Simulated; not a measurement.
Species: Cm48+. Configuration: [Kr] 4d10 4f2.

Calculated with a radial shooting solver on a logarithmic mesh with Libxc functionals: scalar-relativistic Kohn-Sham, r2SCAN, spin-polarised, spherical densities, finite nucleus; open shells are filled with parallel spins first (spin-orbit coupling, left out, can overturn this in heavy ions); meta-GGA in the generalised Kohn-Sham scheme; Fermi nuclear charge, rms radius 5.8153 fm.

Energy parts (hartree):
part                       energy
total                 -29683.2034
kinetic                35807.2067
electron-nucleus      -71683.0811
Hartree                 6610.1044
exchange-correlation    -417.4333

Orbitals (lengths in bohr, moments of r in powers of bohr):
\begin{tabular}{lrrrr}
orbital & occ. & eigenvalue (hartree) & <r^2> & <r> \\ \hline
1s down & 1 & -4816.867 & 0.0002317 & 0.01280 \\
1s up & 1 & -4816.866 & 0.0002317 & 0.01280 \\
2s up & 1 & -983.4741 & 0.003440 & 0.05370 \\
2s down & 1 & -983.4710 & 0.003440 & 0.05370 \\
2p up & 3 & -819.5457 & 0.003149 & 0.05065 \\
2p down & 3 & -819.5415 & 0.003148 & 0.05064 \\
3s up & 1 & -312.2157 & 0.02177 & 0.1378 \\
3s down & 1 & -312.0264 & 0.02175 & 0.1378 \\
3p up & 3 & -266.8121 & 0.02362 & 0.1427 \\
3p down & 3 & -266.6085 & 0.02360 & 0.1426 \\
3d up & 5 & -230.3213 & 0.01967 & 0.1300 \\
3d down & 5 & -230.1637 & 0.01965 & 0.1299 \\
4s up & 1 & -134.2273 & 0.09081 & 0.2840 \\
4s down & 1 & -133.9788 & 0.09095 & 0.2843 \\
4p up & 3 & -118.2182 & 0.1029 & 0.3015 \\
4p down & 3 & -117.9935 & 0.1031 & 0.3017 \\
4d up & 5 & -103.7700 & 0.1048 & 0.3027 \\
4d down & 5 & -103.5372 & 0.1050 & 0.3031 \\
4f up & 2 & -90.44958 & 0.08893 & 0.2801 \\
4f down & 0 & -90.15599 & 0.08918 & 0.2805 \\
\end{tabular}

The highest occupied level is 4f up at -2461.3 eV. Spin moment in Bohr magnetons: 2. The density falls to 0.001 e/bohr^3 at r = 0.88 bohr.

The run behind this took 0.18 s of wall time on one thread (processor not recorded).
